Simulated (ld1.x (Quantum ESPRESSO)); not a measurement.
Varying the TM potential for astatine (At)

Base potential:

At (Z = 85), norm-conserving Troullier–Martins (Kleinman–Bylander form), made with ld1.x (Quantum ESPRESSO) 7.5 (LDA (PZ), fully relativistic). Core [Xe] 4f14 5d10, reference 6s2 6p5. Waves: 6p (bound): rc 1.90 bohr; 6s (bound): rc 1.80 bohr. Local part: the s channel. Core correction: Bessel-smoothed model core inside 1.10 bohr.

Open shells are filled in proportion to 2j + 1 (rel_dist='average').

Cutoffs, loose and tight: the cutoffs (Ry, on a coarse ladder) from which the occupation-weighted sum of valence levels, in a spherical-Bessel basis at the reference potential, stays within 10 and 1 mRy of its value at 400 Ry. They do not see the model core or the augmentation charge, which bear on the density cutoff. Test errors are all-electron minus pseudo excitation energies from the reference, over the configurations 6s2 6p4; 6s2 6p3; 6s2 6p2; 6s2 6p1; 6s2 6p5.3; 6s2 6p4.5; 6s1 6p5. A dash means not determined; rows that change the core or the reference have their own tests.

A true bound ghost makes a file unfit for plane-wave use even where its test errors are small: the radial tests pick states by their node count and pass the ghost by.

```csv
change,outcome,"cutoff, loose","cutoff, tight",bound ghosts,largest test error (meV)
base,generated,35 Ry,60 Ry,none,-250
"all radii but the core radius scaled by about 0.75 (s 1.34, p 1.42 bohr)",generated,200 Ry,over 300 Ry,"p3/2, p1/2",-242
"all radii but the core radius scaled by about 0.83 (s 1.48, p 1.58 bohr)",generated,110 Ry,180 Ry,"p1/2, p3/2",-288
"all radii but the core radius scaled by about 0.95 (s 1.72, p 1.80 bohr)",generated,35 Ry,90 Ry,none,-257
"all radii but the core radius scaled by about 1.12 (s 2.02, p 2.14 bohr)",generated,30 Ry,50 Ry,none,-232
"all radii but the core radius scaled by about 1.18 (s 2.12, p 2.24 bohr)",generated,30 Ry,50 Ry,none,-223
"all radii but the core radius scaled by about 1.30 (s 2.34, p 2.48 bohr)",generated,25 Ry,35 Ry,none,-203
"all radii but the core radius scaled by about 1.38 (s 2.48, p 2.62 bohr)",generated,21 Ry,30 Ry,none,-193
```

Reading the sweep of the scale of all radii but the core radius (base = 1) (base included, trends over the rows without a ghost): The loose cutoff falls from 35 Ry at 0.95 to 21 Ry at 1.38. A larger radius leaves more room for a smooth pseudo-wave, so fewer plane waves are needed; a smaller one forces it to follow the all-electron wave where it bends sharply. The median size of the test errors (rows with all tests solved) falls from 22.6 meV at 0.95 to 11.2 meV at 1.38. This runs against the usual rule that a larger radius transfers worse; these runs do not show why. Bound ghosts are found at 0.75, 0.83.

Time and hardware: 8 timed runs behind this took 1.9 to 2.1 s of wall time each (median 2 s), on one thread (processor not recorded).
